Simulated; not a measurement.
Th35+, 55 electrons, occupied as [Kr] 4d10 4f9 (the NIST ground configuration).

All-electron calculation, Dirac Kohn-Sham, PBE, spin-unpolarised, spherical densities, finite nucleus; open shells fill j = l - 1/2 first; Fermi nuclear charge, rms radius 5.7848 fm. Program: a radial shooting solver on a logarithmic mesh with Libxc functionals.

Energy parts (hartree):
| part | energy |
|---|---|
| total | -25878.4673 |
| kinetic | 31403.6176 |
| electron-nucleus | -63961.1038 |
| Hartree | 7089.8205 |
| exchange-correlation | -410.8015 |

Orbitals (lengths in bohr, moments of r in powers of bohr; r(max) is where P^2 peaks):
| orbital | occ. | eigenvalue (hartree) | r(max) | small-component weight |
|---|---|---|---|---|
| 1s1/2 | 2 | -4075.393 | 0.008453 | 1.21e-01 |
| 2s1/2 | 2 | -791.4011 | 0.05020 | 2.84e-02 |
| 2p1/2 | 2 | -764.9645 | 0.03601 | 2.86e-02 |
| 2p3/2 | 4 | -638.7298 | 0.04468 | 2.44e-02 |
| 3s1/2 | 2 | -231.0856 | 0.1414 | 9.76e-03 |
| 3p1/2 | 2 | -218.9723 | 0.1310 | 9.72e-03 |
| 3p3/2 | 4 | -189.8846 | 0.1481 | 8.50e-03 |
| 3d3/2 | 4 | -170.3774 | 0.1141 | 8.38e-03 |
| 3d5/2 | 6 | -164.3940 | 0.1187 | 8.07e-03 |
| 4s1/2 | 2 | -88.31483 | 0.3112 | 3.72e-03 |
| 4p1/2 | 2 | -82.85125 | 0.3067 | 3.63e-03 |
| 4p3/2 | 4 | -74.76809 | 0.3382 | 3.20e-03 |
| 4d3/2 | 4 | -65.98796 | 0.3242 | 3.01e-03 |
| 4d5/2 | 6 | -64.42140 | 0.3330 | 2.91e-03 |
| 4f5/2 | 6 | -53.15562 | 0.2782 | 2.61e-03 |
| 4f7/2 | 3 | -52.71919 | 0.2818 | 2.57e-03 |

The highest occupied level is 4f7/2 at -1434.6 eV. The density falls to 0.001 e/bohr^3 at r = 1.06 bohr.

The run behind this took 0.1 s of wall time on one thread (processor not recorded).
